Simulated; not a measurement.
Geometry (Å), basis def2-TZVPD:
```xyz
6

C     -1.20549    -0.27414    -0.01143
C      0.10215     0.02323     0.00097
C      1.29545     0.29459     0.01228
H     -1.60592    -1.04784     0.64194
H     -1.88926     0.25302    -0.67507
H      2.34258     0.53272     0.02220
```

Output of a run of the program:

```
Functional definition: B3LYP
integrals: 0.03 GiB planned
675 factors; their error is unknown
mean field: 0.49 GiB planned
mean field evaluation 1: about -3139.6932 eV, gradient 4.0e1 eV
mean field evaluation 2: about -3138.3186 eV, gradient 4.2e1 eV
mean field evaluation 4: about -3147.4645 eV, gradient 3.0e0 eV
mean field evaluation 8: about -3147.5114 eV, gradient 3.8e-1 eV
mean field evaluation 16: about -3147.5119 eV, gradient 7.3e-5 eV
mean field -3147.51192551 eV, -115.6689298024 hartree, gradient 5.6e-5 eV, S^2 2.019876; 1 other end points of the search recorded, 0 dependent functions left out
reference -3147.51213050 eV, -115.6689373354 hartree; 11, 9 occupied and 127, 129 virtual orbitals, 675 factors
Total energy: -3147.51213050 eV, -115.6689373354 hartree
```

**Question.** Write an input that produces this run.

**Answer.** One answer among several that fit: 
Input:
```yaml
crystal:
  periodic: [false, false, false]
  atoms:
    - {symbol: C, position_ang: [-1.20549120, -0.27413528, -0.01142588]}
    - {symbol: C, position_ang: [0.10214563, 0.02322847, 0.00096816]}
    - {symbol: C, position_ang: [1.29544689, 0.29459169, 0.01227850]}
    - {symbol: H, position_ang: [-1.60592350, -1.04784115, 0.64194216]}
    - {symbol: H, position_ang: [-1.88926277, 0.25301671, -0.67507022]}
    - {symbol: H, position_ang: [2.34257840, 0.53271512, 0.02220342]}
basis:
  gaussian:
    orbitals: def2-TZVPD
hamiltonian:
  xc: {name: B3LYP}
total_charge: 1
magnetization: {spin_polarized: true, initial_magnetization: 2}
```

This state (charge 1, triplet) is run at the relaxed geometry of the species with charge 1 and multiplicity 1, and is a spin state other than that species' own.
